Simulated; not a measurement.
```xyz
7

B     0.2984   -0.1792   -1.2454
N     0.1022    1.1812   -0.8046
C    -0.1455    0.8703    0.3687
C    -0.3173    0.0498    1.3672
Se    0.0465   -1.4940    0.2517
H     0.5753   -0.5204   -2.3473
H    -0.5595    0.0923    2.4097
```

The species carries charge 0 and has multiplicity 1.

**Question.** List the PBE0/def2-TZVPP orbital energies in eV. (An estimate is asked.)

**Answer.** The calculation gave: Occupied: -12362.36, -1585.14, -1422.19, -1422.13, -1422.10, -392.15, -281.55, -279.69, -215.54, -186.01, -159.17, -158.97, -158.87, -59.15, -59.10, -59.01, -58.85, -58.85, -27.60, -22.87, -19.12, -15.53, -15.17, -12.70, -12.30, -11.83, -10.25, -8.58, -8.16, -6.73. Lowest empty: -2.63, -0.60, 0.40, 1.23, 1.41, 1.87, 2.50, 2.79.
